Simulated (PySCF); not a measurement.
PySCF input:

```python
from pyscf import gto, scf, dft

mol = gto.M(
    atom='''
    S     0.99284409   -0.46476956    0.00704070
    S    -0.88384757    0.49897825   -0.00585391
    H    -1.74394422   -0.54733919   -0.01898866
    ''',
    basis='def2-tzvpd',
    charge=-1,
    spin=0,
    verbose=4,
)

mf = dft.RKS(mol, xc='tpssh').density_fit(auxbasis='def2-universal-jkfit')
mf.grids.level = 3
mf.conv_tol = 1e-9
mf.max_cycle = 100
mf.max_memory = 1500
mf.kernel()
if not mf.converged:
    mf = mf.newton()
    mf.kernel(mf.make_rdm1())
mf.analyze()
```

Which total energy does the run end on?

-797.09090 Eh (TPSSh/def2-TZVPD).
